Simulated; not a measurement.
Results of a calculation; reference values are marked as such.
In3+, 46 electrons, occupied as [Ar] 3d10 4s1 4p6 4d10 5p1 (not the ground configuration). Level of theory: Dirac Kohn-Sham, PW91, spin-unpolarised, spherical densities, finite nucleus; open shells are shared between the two j in proportion to 2j + 1; Fermi nuclear charge, rms radius 4.6156 fm (a radial shooting solver on a logarithmic mesh with Libxc functionals).

Radial electron density D(r) = 4 pi r^2 rho(r):

r (bohr),D(r) (e/bohr)
0.004483,17.10
0.005177,20.91
0.006027,25.56
0.00696,30.53
0.008039,35.97
0.009358,42.03
0.01081,47.80
0.01258,53.54
0.01453,58.19
0.01692,61.77
0.01954,63.53
0.02274,63.46
0.02627,61.76
0.03058,58.90
0.03531,56.26
0.04111,54.96
0.04748,56.29
0.05483,60.58
0.06383,67.59
0.07372,74.60
0.08582,79.49
0.09911,79.42
0.1154,73.87
0.1333,65.52
0.1551,57.75
0.1792,55.12
0.2086,58.16
0.2409,63.28
0.2782,65.20
0.3238,59.54
0.374,47.41
0.4354,32.70
0.5028,22.61
0.5854,18.73
0.676,19.71
0.787,21.36
0.9089,20.56
1.058,16.85
1.222,12.08
1.423,7.454
1.643,4.302
1.897,2.378
2.209,1.290
2.551,0.7517
2.97,0.4218
3.43,0.2224
3.993,0.09552
4.611,0.03459
5.368,0.008435
6.2,0.001516
7.217,0.0001641

D(r) has 4 maxima, at r = 0.0210, 0.0922, 0.272, 0.813 bohr, and minima at 0.0411, 0.178, 0.600 bohr, inside which lie 2.03, 11.19, 29.06 electrons.

The run behind this took 0.2 s of wall time on one thread of Arm Neoverse N1. The host was shared with other jobs, which can slow a run.
